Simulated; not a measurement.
Values are calculated unless marked as measured or tabulated.
Ar15+, 3 electrons, occupied as [He] 2s1. Level of theory: scalar-relativistic Kohn-Sham, PBEsol, spin-polarised, spherical densities, finite nucleus; open shells are filled with parallel spins first; Fermi nuclear charge, rms radius 3.4274 fm (a radial shooting solver on a logarithmic mesh with Libxc functionals).

Local quantities along the radius. ELF = 1/(1 + alpha^2) is the electron localisation function; alpha = (tau - tau_W)/tau_unif compares the Pauli kinetic energy density with that of the uniform gas (summed over spins); s = |grad rho|/(2 (3 pi^2)^(1/3) rho^(4/3)) is the reduced gradient. tau is taken from the large components.

r (bohr)	ELF	alpha	s
0.003731	1.000	5.182e-06	0.4348
0.004107	1.000	6.104e-06	0.4325
0.004521	1.000	7.225e-06	0.4307
0.004976	1.000	8.593e-06	0.4295
0.005477	1.000	0.00001027	0.4288
0.006029	1.000	0.00001233	0.4287
0.006637	1.000	0.00001489	0.4292
0.007306	1.000	0.00001805	0.4302
0.008042	1.000	0.00002201	0.4318
0.008852	1.000	0.00002697	0.4340
0.009744	1.000	0.00003324	0.4368
0.01073	1.000	0.00004118	0.4404
0.01181	1.000	0.00005133	0.4446
0.0131	1.000	0.00006562	0.4501
0.01442	1.000	0.00008289	0.4560
0.01587	1.000	0.0001054	0.4629
0.01747	1.000	0.0001351	0.4708
0.01923	1.000	0.0001746	0.4800
0.02117	1.000	0.0002275	0.4904
0.0233	1.000	0.0002993	0.5024
0.02565	1.000	0.0003978	0.5161
0.02824	1.000	0.0005346	0.5317
0.03108	1.000	0.0007272	0.5497
0.03421	1.000	0.001002	0.5703
0.03766	1.000	0.001402	0.5941
0.04146	1.000	0.001992	0.6215
0.04563	1.000	0.002882	0.6533
0.05023	1.000	0.004250	0.6903
0.05529	1.000	0.006405	0.7336
0.06086	1.000	0.009883	0.7845
0.067	1.000	0.01565	0.8445
0.07375	0.999	0.02551	0.9157
0.08118	0.998	0.04290	1.000
0.08936	0.994	0.07455	1.101
0.09836	0.982	0.1340	1.219
0.1083	0.942	0.2486	1.357
0.1192	0.818	0.4720	1.509
0.1312	0.553	0.8985	1.662
0.1444	0.270	1.644	1.781
0.159	0.122	2.688	1.803
0.175	0.074	3.538	1.656
0.1926	0.079	3.408	1.337
0.212	0.151	2.373	0.9751
0.2334	0.370	1.305	0.7304
0.2569	0.713	0.6342	0.6557
0.285	0.930	0.2753	0.7223
0.3138	0.984	0.1261	0.8676
0.3454	0.997	0.05801	1.067
0.3802	0.999	0.02684	1.317
0.4185	1.000	0.01245	1.629
0.4606	1.000	0.005771	2.029
0.5071	1.000	0.002655	2.558
0.5582	1.000	0.001205	3.278
0.6144	1.000	0.0005365	4.293
0.6763	1.000	0.0002329	5.773
0.7444	1.000	0.00009803	8.006
0.8195	1.000	0.00003981	11.50
0.902	1.000	0.00001552	17.17
0.9929	1.000	5.767e-06	26.78
1.093	1.000	2.030e-06	43.84
1.203	1.000	6.716e-07	75.68

On this mesh the ELF has minima near r = 0.17 bohr, which separate the shells.

The run behind this took 0.07 s on one thread (processor not recorded).
